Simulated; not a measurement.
Kinetic energies: the exact non-interacting value of the Kohn-Sham orbitals and orbital-free approximations, in hartree. Species: Rn3+ [Hg] 6p3; C4+ [He]. All-electron calculation, non-relativistic Kohn-Sham, PBE, spin-polarised, spherical densities, point nucleus. Program: a radial shooting solver on a logarithmic mesh with Libxc functionals. Every spin shell is full or empty, so the densities are truly spherical. Functionals are evaluated on that one density, not self-consistently.

\begin{tabular}{lrr}
functional & Rn3+ & C4+ \\ \hline
exact & 21863.7 & 32.2982 \\
Thomas-Fermi & 20881 & 29.400 \\
von Weizsacker & 7554.3 & 32.298 \\
TF + vW & 28435 & 61.698 \\
TF + vW/9 & 21720 & 32.989 \\
TF + vW/5 & 22392 & 35.860 \\
LC94 & 21872 & 32.843 \\
APBEK & 21877 & 32.800 \\
revAPBEK & 21906 & 33.087 \\
Perdew 92 & 21722 & 32.996 \\
Thakkar & 21692 & 32.916 \\
Pearson & 21688 & 31.376 \\
LKT & 25253 & 52.241 \\
PG1 & 24504 & 49.845 \\
DePristo-Kress & 21823 & 33.012 \\
Ernzerhof & 21764 & 34.200 \\
\end{tabular}

Of two timed runs behind this, the shorter needed 0.07 s of wall time and the longer 0.26 s, on one thread (processor not recorded).
